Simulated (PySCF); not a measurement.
This PySCF input asks for the NMR shieldings of SMILES FB(F)c1coc2ccsc12, C6H3BF2OS; the geometry comes from GFN2-xTB.

```python
import basis_set_exchange as bse
import numpy as np
from pyscf import gto, dft
from pyscf.prop import nmr

atoms = """
F    -2.418315    2.270334   -0.492012
B    -2.501604    0.990756   -0.186700
F    -3.736725    0.539144   -0.054071
C    -1.275062    0.086997    0.003044
C    -1.269574   -1.256354    0.321504
O    -0.037860   -1.773850    0.419871
C     0.820232   -0.764487    0.163436
C     2.221947   -0.621206    0.101452
C     2.542430    0.662639   -0.209150
S     1.176681    1.712049   -0.431180
C     0.115059    0.404510   -0.099812
H    -2.095221   -1.918786    0.494472
H     2.932627   -1.407144    0.272557
H     3.524706    1.074924   -0.325577
"""
names = dict.fromkeys(["F", "B", "C", "O", "S", "H"], "pcSseg-1")
basis = {el: gto.basis.parse(bse.get_basis(n, elements=[el], fmt="nwchem")) for el, n in names.items()}
mol = gto.M(atom=atoms, basis=basis, charge=0, verbose=0)
mf = dft.RKS(mol, xc="PBE0")
mf.grids.level = 2
mf.grids.alignment = dft.numint.BLKSIZE   # the property module wants whole blocks of grid points
mf.conv_tol = 1e-9
mf.kernel()

calc = nmr.RKS(mf)   # GIAO
C = mf.mo_coeff
Co = C[:, mf.mo_occ > 0]
resp = mf.gen_response(singlet=True, hermi=2)
def vind(x):   # induced exchange potential for any number of trial vectors
    d = np.einsum("pi,xij,qj->xpq", C, 2 * x.reshape(-1, C.shape[1], Co.shape[1]), Co, optimize=True)
    return np.einsum("xpq,pi,qj->xij", resp(d - d.transpose(0, 2, 1)), C, Co, optimize=True).ravel()
mo1, _ = nmr.rhf.solve_mo1(calc, with_cphf=vind)
sigma = calc.kernel(mo1)
for i, s in enumerate(sigma):   # ppm
    w = np.linalg.eigvalsh((s + s.T) / 2)
    print("%2d %-2s iso %8.1f  s11 %8.1f  s22 %8.1f  s33 %8.1f" % (i, mol.atom_pure_symbol(i), w.mean(), *w))
```

Task: What are the results?

Result: 
```
 0 F  iso    254.9  s11    104.2  s22    293.4  s33    367.2
 1 B  iso     76.6  s11     65.5  s22     78.9  s33     85.5
 2 F  iso    260.8  s11    101.8  s22    310.9  s33    369.6
 3 C  iso     75.5  s11      4.2  s22     57.2  s33    165.0
 4 C  iso     22.9  s11    -60.4  s22     38.6  s33     90.3
 5 O  iso     50.2  s11   -103.2  s22    -15.7  s33    269.6
 6 C  iso     22.3  s11    -29.8  s22     23.3  s33     73.2
 7 C  iso     72.2  s11     -6.7  s22     57.4  s33    166.1
 8 C  iso     52.3  s11    -33.5  s22     55.5  s33    135.0
 9 S  iso    357.0  s11    198.1  s22    384.4  s33    488.5
10 C  iso     46.5  s11    -12.3  s22     24.2  s33    127.6
11 H  iso     23.5  s11     19.4  s22     24.7  s33     26.5
12 H  iso     24.5  s11     20.7  s22     25.0  s33     27.8
13 H  iso     24.5  s11     20.8  s22     24.8  s33     27.8
```

These numbers come from an equivalent density-fitted implementation of the same equations, which agrees with the script to about 0.01 ppm for H and up to a few tenths of a ppm for heavy atoms, so last digits may differ.

Size and cost of the density-fitted run: 209 basis functions, 61 s wall time on 1 thread of an Arm Neoverse N1, shared host.
